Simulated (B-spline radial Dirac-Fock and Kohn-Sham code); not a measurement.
# Widths and yields of inner-shell holes in Re⁴⁺

System: Re⁴⁺, [Xe] 4f14 5d3, inside a Watson sphere of charge -4 and radius 2.4 Å (a model of the Madelung potential; inside it an electron's potential energy is raised by 24.0 eV).

The computed values come from a radial B-spline solver: independent-particle rates on relativistic LDA orbitals of the hole state (multipoles up to L = 3, Coulomb Auger matrix elements, transition energies from Dirac-Fock).

Partial widths are in eV. Coster-Kronig decay leaves a hole in the same principal shell; its rates are the weakest part of the model, often 1.5 to 2.5 times too large and more for N holes. Holes without an open Auger channel, or with an unreliable SCF state, are not listed.

| hole | radiative | Auger | Coster-Kronig | total | fluorescence yield | lifetime (fs) |
| --- | --- | --- | --- | --- | --- | --- |
| 1s | 39.4 | 1.59 | 0 | 41.0 | 0.961 | 0.0161 |
| 2s | 0.874 | 1.92 | 3.01 | 5.81 | 0.151 | 0.113 |
| 2p1/2 | 1.49 | 2.82 | 0.690 | 5.00 | 0.298 | 0.132 |
| 2p3/2 | 1.33 | 3.61 | 0 | 4.95 | 0.269 | 0.133 |
| 3s | 0.0319 | 1.05 | 16.1 | 17.2 | 0.00186 | 0.0383 |
| 3p1/2 | 0.0334 | 1.16 | 11.0 | 12.2 | ? | ? |
| 3p3/2 | 0.0351 | 1.42 | 7.78 | 9.23 | 0.00380 | 0.0713 |
| 3d3/2 | 0.0420 | 1.84 | 0.0340 | 1.91 | 0.0220 | 0.344 |
| 3d5/2 | 0.0397 | 1.92 | 0 | 1.96 | 0.0203 | 0.336 |
| 4s | 0.00108 | 0.115 | 13.1 | 13.2 | 8.20e-05 | 0.0499 |
| 4p1/2 | 0.00179 | 0.120 | 11.8 | 12.0 | 0.000150 | 0.0550 |
| 4p3/2 | 0.00113 | 0.131 | 9.32 | 9.45 | 0.000119 | 0.0697 |
| 4d3/2 | 0.00145 | 0.125 | 7.09 | 7.22 | 0.000200 | 0.0912 |
| 4d5/2 | 0.00128 | 0.144 | 6.74 | 6.88 | 0.000186 | 0.0956 |
| 4f5/2 | 9.89e-07 | 0.0396 | 0 | 0.0396 | 2.50e-05 | 16.6 |
| 4f7/2 | 9.11e-07 | 0.0405 | 0 | 0.0405 | 2.25e-05 | 16.3 |

Question: What are the fluorescence yield and the lifetime of the 3p1/2 hole?

Answer: The yield is the radiative width over the total, 0.00273, and the lifetime is ħ/Γ = 0.0538 fs.
